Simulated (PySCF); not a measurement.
How the electrostatic solvation energy scales with the dielectric constant

System: C2H9AlO3, singlet, geometry from GFN2-xTB (such geometries of metal compounds can be far from the true shape). Level: B3LYP/6-31G (PySCF). Sums are taken with unrounded values, so a last digit can differ.

IEF-PCM at a fixed geometry gives E(solvent) - E(gas) = -11.98 kcal/mol in water (ε = 78.3553). Other solvents: dimethylsulfoxide (ε = 46.826), 2-propanol (ε = 19.264).

Q: Estimate the other solvents by scaling with f(ε) = (ε - 1)/(2ε + 1) (Onsager, for a dipole).

A: f = 0.4905 for water; each estimate is -11.98 × f(ε)/0.4905.
| solvent | f(ε) | estimate (kcal/mol) | IEF-PCM run (kcal/mol) |
|---|---|---|---|
| dimethylsulfoxide | 0.4842 | -11.83 | -11.81 |
| 2-propanol | 0.4621 | -11.29 | -11.24 |
The scaling leaves out higher multipoles, the cavity's shape and the solute's polarisation. Cavity and dispersion terms are in neither column.
